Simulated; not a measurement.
H6InN (SMILES N.[InH3]) moved off its minimum; all values from the program, cores frozen in correlated methods. Elements past Kr take the def2 small-core potentials, without spin–orbit coupling.
(charge 0, multiplicity 1)
```xyz
8

In    -0.4042    -0.0083     0.3095
H      0.3643    -0.8847     1.5881
H     -0.5227     1.6409     0.3622
H     -1.3050    -1.0666    -0.8369
N      1.6693     0.2694    -1.2156
H      1.2712     0.7513    -2.0898
H      1.9892    -0.6651    -1.3645
H      2.2130     0.7937    -0.6967
```

Forces at wB97M-V/def2-TZVPP (eV/Å):

| atom | Fx | Fy | Fz |
|---|---|---|---|
| In1 | 0.187 | -1.391 | -0.764 |
| H2 | 0.011 | 0.055 | 0.009 |
| H3 | -0.253 | 0.909 | 0.057 |
| H4 | 0.307 | 0.561 | 0.456 |
| N5 | -5.372 | -2.005 | -4.271 |
| H6 | 1.262 | -1.205 | 2.021 |
| H7 | 0.325 | -0.144 | -0.325 |
| H8 | 3.532 | 3.220 | 2.817 |

### Question
Give the forces (eV/Å), the total energy and the dipole at CCSD(T)/def2-TZVPPD.

### Answer

```json
[
 {"atom": "In1", "Fx": "0.168", "Fy": "-1.459", "Fz": "-0.817"},
 {"atom": "H2", "Fx": "0.207", "Fy": "-0.163", "Fz": "0.341"},
 {"atom": "H3", "Fx": "-0.295", "Fy": "1.420", "Fz": "0.081"},
 {"atom": "H4", "Fx": "0.100", "Fy": "0.329", "Fz": "0.202"},
 {"atom": "N5", "Fx": "-5.459", "Fy": "-2.033", "Fz": "-4.226"},
 {"atom": "H6", "Fx": "1.283", "Fy": "-1.182", "Fz": "1.960"},
 {"atom": "H7", "Fx": "0.379", "Fy": "-0.181", "Fz": "-0.365"},
 {"atom": "H8", "Fx": "3.617", "Fy": "3.269", "Fz": "2.824"}
]
```
Energy -247.5117 hartree, dipole 3.54 D.
